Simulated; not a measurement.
Consider the substitution at a C–C bond: `C=CCB(Cl)Cl` + `CCCCO` → `C=COCCCC` + `CB(Cl)Cl`.

Computed with an electronic-structure code on PBE0-D4/def2-TZVP structures; ΔE is electronic, products minus reactants. CBS: MP2 limit from def2 TZ/QZ plus the TZ coupled-cluster correction, frozen cores. DFT in def2-TZVPP. B3LYP here is the variant with VWN-RPA as its local correlation; programs differ in this. One conformer a species, not always the lowest.

(1) Is it downhill or uphill in electronic energy at CCSD(T)/CBS, and by how much? (Best estimate.)

(2) What do these levels give: r2SCAN-D4, PBE0-D4, B3LYP-D4, ωB97M-V, B2PLYP, MP2/def2-TZVPP, CCSD(T)/def2-TZVPP, HF/def2-QZVPP, MP2/def2-QZVPP, SCS-MP2/def2-QZVPP, MP2/CBS(def2), CCSD/CBS(def2)? (An estimate is asked.)

Largest T1 diagnostic among the species: 0.011.

Answers

(1) Computed: Uphill: ΔE = +1.1 kcal/mol.

(2) Computed: r2SCAN-D4 -2.1, PBE0-D4 -0.7, B3LYP-D4 -1.3, ωB97M-V -0.8, B2PLYP -0.5, MP2/def2-TZVPP 1.1, CCSD(T)/def2-TZVPP 0.6, HF/def2-QZVPP 0.4, MP2/def2-QZVPP 1.4, SCS-MP2/def2-QZVPP 1.4, MP2/CBS(def2) 1.6, CCSD/CBS(def2) 1.4 kcal/mol.

From PBE to PBE0 (25 % exact exchange), in def2-TZVPP and without D4, ΔE moves by +0.8 kcal/mol.

Wall-clock times of runs on species here: PBE0-D4/def2-TZVP vibrational analysis (3 runs), 52 s to 3.7 min each. They ran on 4 threads of Arm Neoverse V1 or Arm Neoverse V2. Shared hosts; development build.
